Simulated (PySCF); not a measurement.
Isomers of C2H14N2OSi3, one GFN2-xTB conformer each. Single-point energies are computed at PBE0/pcSseg-1 (PySCF, gas phase, no added dispersion term), electronic only.

```csv
SMILES,GFN2-xTB relative energy (kJ/mol)
C[SiH2]C[Si](N)(N)O[SiH3],0.0
CN[Si@H](C[SiH2]O)[SiH2]N,153.9
C[SiH2][Si@@](C)(O)N[SiH2]N,94.5
```

Conformers: `[CH3:1][SiH2:2][CH2:3][Si:4]([NH2:5])([NH2:6])[O:7][SiH3:8]` with C1–Si2–C3–Si4 67°, Si2–C3–Si4–N5 -175°, C3–Si4–N5–H -44° and -179°, C3–Si4–N6–H 156° and -70°, C3–Si4–O7–Si8 -32°; `[CH3:1][NH:2][Si@H:3]([CH2:4][SiH2:5][OH:6])[SiH2:7][NH2:8]` with C1–N2–Si3–C4 62°, N2–Si3–C4–Si5 169°, Si3–C4–Si5–O6 62°, C4–Si5–O6–H -46°, N2–Si3–Si7–N8 -173°; `[CH3:1][SiH2:2][Si@@:3]([CH3:4])([OH:5])[NH:6][SiH2:7][NH2:8]` with C1–Si2–Si3–C4 -6°, Si2–Si3–O5–H 81°, Si2–Si3–N6–Si7 -155°, Si3–N6–Si7–N8 -177°, N6–Si7–N8–H 177° and -50°.

Task: What does PBE0/pcSseg-1 give for the same structures?

Result: 
```json
{"SMILES": "C[SiH2]C[Si](N)(N)O[SiH3]", "PBE0/pcSseg-1 E (Eh)": "-1137.27394", "PBE0/pcSseg-1 (kJ/mol)": "0.0", "GFN2-xTB (kJ/mol)": "0.0", "point group": "C1"}
{"SMILES": "C[SiH2][Si@@](C)(O)N[SiH2]N", "PBE0/pcSseg-1 E (Eh)": "-1137.24614", "PBE0/pcSseg-1 (kJ/mol)": "73.0", "GFN2-xTB (kJ/mol)": "94.5", "point group": "C1"}
{"SMILES": "CN[Si@H](C[SiH2]O)[SiH2]N", "PBE0/pcSseg-1 E (Eh)": "-1137.20222", "PBE0/pcSseg-1 (kJ/mol)": "188.3", "GFN2-xTB (kJ/mol)": "153.9", "point group": "C1"}
```

Both levels put the same isomer lowest; measured from each level's own lowest isomer, the values differ by up to 34.4 kJ/mol (CN[Si@H](C[SiH2]O)[SiH2]N: 153.9 against 188.3). As drawn, the highest has an O–H bond and an Si–Si bond, which the lowest lacks.

Task: Which frontier levels, dipoles and rotational constants go with these structures?

Result: 
| SMILES | HOMO (eV, PBE0/pcSseg-1) | LUMO (eV) | dipole (D) | A, B, C (MHz) |
| --- | --- | --- | --- | --- |
| C[SiH2]C[Si](N)(N)O[SiH3] | -7.26 | 0.43 | 1.72 | 1260, 854.2, 653.0 |
| C[SiH2][Si@@](C)(O)N[SiH2]N | -7.01 | 0.17 | 1.88 | 1948, 566.3, 518.3 |
| CN[Si@H](C[SiH2]O)[SiH2]N | -6.53 | -0.61 | 3.49 | 1369, 826.6, 570.0 |

Timing: 3 timed runs behind this (PBE0/pcSseg-1 NMR shielding; inputs of 22 atoms) needed 48 s to 1.9 min of wall time each, on one thread of Arm Neoverse N1 or Arm Neoverse V2. The hosts were shared, so the times are rough.
